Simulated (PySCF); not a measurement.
Isomers of C3H12OSi2, one GFN2-xTB conformer each. Single-point energies are computed at PBE0/pcSseg-1 (PySCF, gas phase, no added dispersion term), electronic only.

Question: Rank them by PBE0/pcSseg-1 energy, lowest first (kcal/mol).
A. `C[Si](C)(C)O[SiH3]`
B. `[CH3:1][SiH2:2][O:3][SiH:4]([CH3:5])[CH3:6]` with C1–Si2–O3–Si4 36°, Si2–O3–Si4–C5 133°
C. `[CH3:1][CH:2]([CH3:3])[SiH2:4][O:5][SiH3:6]` with C1–C2–Si4–O5 57°
D. `[CH3:1][SiH2:2][C@@H:3]([CH3:4])[O:5][SiH3:6]` with C1–Si2–C3–C4 178°, Si2–C3–O5–Si6 177°

Answer: B (0.0), A (0.6), C (26.3), D (59.2).

Neighbours under 2.5 kcal/mol apart (C[SiH2]O[SiH](C)C and C[Si](C)(C)O[SiH3]) can change places with a better method, another conformer or zero-point energy. GFN2-xTB itself gives, in the same order: 11.0, 11.7, 0.0, 40.8. GFN2-xTB puts CC(C)[SiH2]O[SiH3] lowest instead; measured from each level's own lowest isomer, the values differ by up to 26.3 kcal/mol (CC(C)[SiH2]O[SiH3]: 0.0 against 26.3).

Q: Which frontier levels, dipoles and rotational constants go with these structures?

A: 
```tsv
SMILES	HOMO (eV, PBE0/pcSseg-1)	LUMO (eV)	dipole (D)	A, B, C (MHz)
C[SiH2]O[SiH](C)C	-8.03	0.97	0.88	3744, 1215, 1002
C[Si](C)(C)O[SiH3]	-7.98	0.46	0.39	2924, 1269, 1266
CC(C)[SiH2]O[SiH3]	-7.81	0.31	0.83	4464, 1119, 956.8
C[SiH2][C@@H](C)O[SiH3]	-7.71	0.47	0.99	3362, 1295, 999.2
```

Q: As an exercise, what shares would exp(−E/RT) give at 298.15 K from these electronic energies alone (no entropy, no degeneracies)?

A: RT = 0.592 kcal/mol: C[SiH2]O[SiH](C)C 73.4 %, C[Si](C)(C)O[SiH3] 26.6 %, CC(C)[SiH2]O[SiH3] under 0.1 %, C[SiH2][C@@H](C)O[SiH3] under 0.1 %.

Run times: 4 timed runs behind this (PBE0/pcSseg-1 NMR shielding; inputs of 18 atoms) needed 23 to 44 s of wall time each, on one thread of various Arm Neoverse processors (where recorded). Some hosts were shared with other jobs, which can slow a run.
